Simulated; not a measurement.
Ionisation of the radium ion Ra2+, [Rn], to [Hg] 6p5 as the strength of local exchange is varied. Calculated with a radial shooting solver on a logarithmic mesh with Libxc functionals: Dirac Kohn-Sham, Slater X-alpha exchange (alpha = 2/3 is LDA exchange), no correlation, spin-unpolarised, spherical densities, finite nucleus; Fermi nuclear charge, rms radius 5.7211 fm.

[
 {"alpha": "0.572", "E(Ra2+) (hartree)": "-24956.6569", "exchange (hartree)": "-358.6374", "IE (eV)": "29.499", "-e of the level emptied (eV)": "24.562 (6p3/2)", "<r> of it (bohr)": "2.179"},
 {"alpha": "0.65", "E(Ra2+) (hartree)": "-25005.6096", "exchange (hartree)": "-408.3364", "IE (eV)": "30.643", "-e of the level emptied (eV)": "25.656 (6p3/2)", "<r> of it (bohr)": "2.151"},
 {"alpha": "0.667", "E(Ra2+) (hartree)": "-25016.2914", "exchange (hartree)": "-419.1936", "IE (eV)": "30.895", "-e of the level emptied (eV)": "25.898 (6p3/2)", "<r> of it (bohr)": "2.145"},
 {"alpha": "0.674", "E(Ra2+) (hartree)": "-25020.6911", "exchange (hartree)": "-423.6668", "IE (eV)": "30.999", "-e of the level emptied (eV)": "25.998 (6p3/2)", "<r> of it (bohr)": "2.143"},
 {"alpha": "0.684", "E(Ra2+) (hartree)": "-25026.9778", "exchange (hartree)": "-430.0597", "IE (eV)": "31.148", "-e of the level emptied (eV)": "26.141 (6p3/2)", "<r> of it (bohr)": "2.139"},
 {"alpha": "0.918", "E(Ra2+) (hartree)": "-25174.5321", "exchange (hartree)": "-580.5478", "IE (eV)": "34.733", "-e of the level emptied (eV)": "29.589 (6p3/2)", "<r> of it (bohr)": "2.062"},
 {"alpha": "0.939", "E(Ra2+) (hartree)": "-25187.8160", "exchange (hartree)": "-594.1368", "IE (eV)": "35.064", "-e of the level emptied (eV)": "29.908 (6p3/2)", "<r> of it (bohr)": "2.056"},
 {"alpha": "0.99", "E(Ra2+) (hartree)": "-25220.1058", "exchange (hartree)": "-627.1962", "IE (eV)": "35.874", "-e of the level emptied (eV)": "30.690 (6p3/2)", "<r> of it (bohr)": "2.040"}
]

NIST Atomic Spectra Database: 31 +/- 1.6 eV (theoretical). The Delta-SCF value meets it near alpha = 0.67. Spin polarisation and multiplet splitting are left out, so open shells lie too high by an amount that depends on their filling.

Beside tabulated values, note that spin-unpolarised runs miss the spin-polarisation part of the exchange energy of open shells.

Run times: 16 timed runs behind this took 0.2 to 0.22 s of wall time each (median 0.22 s), on one thread (processor not recorded).
